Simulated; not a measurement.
Results of a calculation; reference values are marked as such.
Tm2+, 67 electrons, occupied as [Xe] 4f13. Code: a radial shooting solver on a logarithmic mesh with Libxc functionals. Model: scalar-relativistic Kohn-Sham, BLYP, spin-unpolarised, spherical densities, finite nucleus; Fermi nuclear charge, rms radius 5.2256 fm.

Local quantities along the radius. ELF = 1/(1 + alpha^2) is the electron localisation function; alpha = (tau - tau_W)/tau_unif compares the Pauli kinetic energy density with that of the uniform gas. tau is taken from the large components.

```
   r/bohr * ELF (the largest magnitude, 0.999, reaches the edge; | marks zero)
 0.001464 |                                                      *
 0.001937 |                                                      *
 0.002563 |                                                      *
 0.003391 |                                                      *
 0.004486 |                                                      *
 0.005889 |                                                      *
 0.007791 |                                                      *
  0.01031 |                                                     *
  0.01364 |                                                 *
  0.01805 |                                      *
  0.02388 |                      *
   0.0316 |                  *
  0.04147 |                            *
  0.05487 |                                       *
   0.0726 |                                     *
  0.09607 |                     *
   0.1271 |                     *
   0.1682 |                                     *
   0.2225 |                                    *
   0.2921 |              *
   0.3865 |                         *
   0.5113 |                                      *
   0.6766 |                             *
   0.8952 |                  *
    1.184 |                         *
    1.567 |                               *
    2.057 |                    *
    2.722 |   *
    3.601 *
    4.765 *
```

On this mesh the ELF has minima near r = 0.027, 0.11, 0.29, 0.90 bohr, which separate the shells, and maxima near 0.063 (0.74), 0.19 (0.73), 0.51 (0.71), 1.6 (0.58).

Self-consistent cycle (total energy in hartree, residual of the potential): 1: -13546.57233, 1e+01; 2: -13563.30296, 6e+00; 3: -13565.48540, 2e+00; 4: -13564.57455, 3e+00; 5: -13566.17515, 3e-01; 6: -13566.17979, 3e-01; 7: -13566.19020, 2e-01; 8: -13566.19550, 3e-02; 9: -13566.19575, 8e-04; 10: -13566.19575, 7e-05; 11: -13566.19575, 5e-05; 12: -13566.19575, 3e-06; 13: -13566.19575, 2e-05; 14: -13566.19575, 6e-07; 15: -13566.19575, 5e-08; 16: -13566.19575, 2e-08; 17: -13566.19575, 9e-09.

Timing: the run behind this took 0.14 s (wall time) on one thread (processor not recorded).
